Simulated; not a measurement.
## Worked example: C3H9Al + GaH2(SH) → C2H7AlS + GaH2(CH3)

Species: C3H9Al `C[CH2][AlH][CH3]`, singlet; GaH2(SH), singlet; C2H7AlS `C[CH2][AlH][SH]`, singlet; GaH2(CH3), singlet. The partners trade CH3 for SH: Al–CH3 and Ga–SH bonds give way to Al–SH and Ga–CH3.

Shapes, held fixed at every level: PBE0-D4/def2-TZVP. Flexible molecules stand in one conformer, not always the lowest. Programs: an electronic-structure code. Electronic energies: no zero-point or thermal term.

At CCSD(T)/def2-TZVPP; 1 Eh = 2625.50 kJ/mol:

```
  species   energy (Eh)
   C3H9Al   -361.506676
 GaH2(SH)  -2323.019402
  C2H7AlS   -720.049563
GaH2(CH3)  -1964.481514
```

Work out ΔE of the reaction at this level.


1. Products less reactants: (-720.049563) + (-1964.481514) − [(-361.506676) + (-2323.019402)] = -0.004999 Eh = -13.1 kJ/mol.

Other levels give -11.3 (wB97X-V/def2-TZVPP) to -8.3 kJ/mol (CCSD(T)/def2-SVP). No measured value is set beside it here. Relativity is left out for Ga. Outer-core shells of Ga are correlated in most correlated rows, in sets that cover them unevenly.

Timing: 27 timed runs behind this (inputs of 5 to 13 atoms) took 0.85 s to 6.4 min of wall time each (median 7 s), on 2 to 4 threads of Intel Xeon at 2.8 GHz (where recorded). Some hosts were shared, and the program was a development build.
